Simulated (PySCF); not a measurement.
**How methods differ on the ionisation energy of Pu⁴⁹⁺**

Pu⁴⁹⁺ [Kr] 4d9 (2D) → Pu⁵⁰⁺ [Kr] 4d8 (3F), as a difference of total energies. Computed with PySCF 2.14 in an even-tempered Gaussian basis (18 s from 6.1 bohr⁻², ratio 2.5; 14 p from 8 bohr⁻², ratio 2.5; 9 d from 8 bohr⁻², ratio 2.5; 4 f from 40 bohr⁻², ratio 2.7; 3 g from 59 bohr⁻², ratio 2.7), with the spin-free X2C one-electron Hamiltonian (Gaussian nucleus). The calculations carry no spin-orbit coupling.

```json
{"method": "UHF", "ionisation energy (eV)": "2868.4"}
{"method": "PW91", "ionisation energy (eV)": "2870.0"}
{"method": "TPSS", "ionisation energy (eV)": "2869.1"}
```

Spin-orbit coupling is strong in these open shells (close to jj coupling). The scalar numbers leave it out and a first-order estimate fails, so it can dominate the gap to the real levels.

Breit and QED terms and the two-electron picture change are absent.

For comparison: 2844 ± 4 eV (theoretical estimate listed by NIST; NIST Atomic Spectra Database, ionization energies).
